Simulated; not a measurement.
Reactions of C3H7FSi, SMILES `CC(C)[Si]F`.

Calculated with an electronic-structure code (gas phase, PBE0-D4/def2-TZVP geometries, no zero-point term in ΔE). CBS: MP2 limit from def2 TZ/QZ plus the TZ coupled-cluster correction, frozen cores. This one scheme is used for every species. Functionals use def2-TZVPP. Elements past krypton have def2 core potentials. For Br, Ge, Hf, Sn outer-core shells are correlated without core-valence functions, which leaves a few kJ/mol of doubt a bond. Scalar relativity is left out up to krypton. One conformer a species, not always the lowest.

| reaction | LDA (SPW92) (kJ/mol) | HF/CBS(def2) (kJ/mol) | CCSD(T)/def2-SVP (kJ/mol) | CCSD(T)/CBS(def2) (kJ/mol) |
| --- | --- | --- | --- | --- |
| `CC(C)[Si]F` + CH₃OH → `CO[Si]F` + `CCC` | -182 | -203 | -180 | -183 |
| `CC(C)[Si]F` + `S[S][GeH3]` → `CS[S][GeH3]` + `CC[Si]F` | -8 | -10 | 3 | -9 |
| `CC(C)[Si]F` + `[SH][Zn][SH]` → `C[S][Zn][SH]` + `CC[Si]F` | 25 | 18 | 32 | 23 |
| `CC(C)[Si]F` + `O[SiH3]` → `F[Si]O[SiH3]` + `CCC` | -182 | -218 | -192 | -192 |
| `CC(C)[Si]F` + HCl → `F[Si]Cl` + `CCC` | -159 | -179 | -154 | -161 |
| `CC(C)[Si]F` + `[OH][Sn][Br]` → `C[O][Sn][Br]` + `CC[Si]F` | 38 | 28 | 28 | 41 |
| `CC(C)[Si]F` + `[NH2][Hf]([Cl])([Cl])[Cl]` → `CC(C)[NH][Hf]([Cl])([Cl])[Cl]` + `F[SiH]` | 53 | 51 | 25 | 49 |
| `CC(C)[Si]F` + `N[SiH](O)F` → `CO[SiH](N)F` + `CC[Si]F` | 55 | 34 | 45 | 55 |
| `CC(C)[Si]F` + H₂O → `O[Si]F` + `CCC` | -177 | -202 | -176 | -176 |

Largest T1 diagnostic: 0.015, for `F[SiH]`.

Wall-clock times of runs on species here (2 to 16 atoms): PBE0-D4/def2-TZVPP single point (22 runs), 0.2 to 11 s each on 2 to 5 threads, plus one NVIDIA H100 GPU for one of the runs; PBE0-D4/def2-TZVP vibrational analysis (22 runs), 0.8 s to 3.8 min each on 2 to 5 threads, plus one NVIDIA H100 GPU for one of the runs. They ran on various AMD EPYC, Arm Neoverse and Intel Xeon processors (where recorded). Some hosts and some GPUs were shared, and the program was a development build.
